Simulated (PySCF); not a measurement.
Compound: C2H6GeS2.
SMILES with atom numbers: `[CH3:1][C:2](=[S:3])[GeH2:4][SH:5]` (hydrogens: H6, H7, H8 on C1; H9, H10 on Ge4; H11 on S5)

Method: PBE0-D3(BJ)/def2-SVP geometry optimisation, gas phase in PySCF 2.14.0; density fitting, grid level 1; the optimiser is geomeTRIC in internal coordinates, started from a GFN2-xTB structure with every atom displaced at random (about 0.01 Å).

Step 0: E = -80328.2623 eV
```
atom  x, y, z in Å  |  force x, y, z in eV/Å
C1     -1.5044   -0.7375   -0.0079   -0.987   1.638  -0.219
C2     -0.6230    0.3247   -0.5461    0.790   0.319  -0.158
S3     -0.8667    1.0539   -1.9827    0.067  -0.026   0.233
Ge4     1.0240    0.8321    0.5103   -1.291  -0.299  -0.069
S5      2.4483   -0.8344    0.5001    0.219  -0.375   1.293
H6     -0.9627   -1.6261    0.1607    0.954  -1.549   0.359
H7     -1.9049   -0.3940    0.9576   -0.055  -0.114   0.185
H8     -2.3350   -0.9096   -0.6965   -0.192  -0.183  -0.090
H9      1.5820    2.0758   -0.0847    0.394   0.713  -0.437
H10     0.6564    1.0660    1.9782   -0.004  -0.080   0.208
H11     2.5239   -0.8768   -0.8045    0.106  -0.045  -1.306
```

Task: Estimate the geometry and energy of step 1. (The exact step hangs on the optimiser's Hessian estimate; all steps are aligned on step 0, rigid shifts and turns removed.)

Result: E = -80328.3835 eV, largest force 0.475 eV/Å
```
atom  x, y, z in Å  |  force x, y, z in eV/Å
C1     -1.4858   -0.7089    0.0005    0.216  -0.408   0.114
C2     -0.5677    0.3236   -0.5545   -0.099   0.077   0.023
S3     -0.7106    0.9608   -2.0409    0.004   0.012  -0.063
Ge4     0.9615    0.8863    0.5485    0.210   0.143  -0.091
S5      2.3674   -0.8531    0.4732    0.004   0.037  -0.398
H6     -0.9301   -1.6681    0.1457   -0.147   0.398  -0.036
H7     -1.8409   -0.4101    1.0001   -0.032  -0.011   0.042
H8     -2.3397   -0.8907   -0.6621   -0.071  -0.019  -0.066
H9      1.5859    2.1607   -0.0795   -0.117  -0.236   0.167
H10     0.6172    1.0489    2.0488    0.020  -0.011  -0.125
H11     2.3808   -0.8754   -0.8954    0.013   0.018   0.434
```

The energy changes by -0.1212 eV. The first-order estimate −F·Δx gives -0.3576 eV and the mean of the old and new forces, exact on a quadratic surface, -0.1278 eV. The step makes an angle of 73° with the force vector and moves no atom by more than 0.191 Å.

What follows is the cost of the whole optimisation. Hardware: one thread of an Arm Neoverse N1, no GPU, shared host with 64 logical CPUs at a one-minute load of 60. Cost: 3.8 min of wall time, 0.54 GiB resident at most.
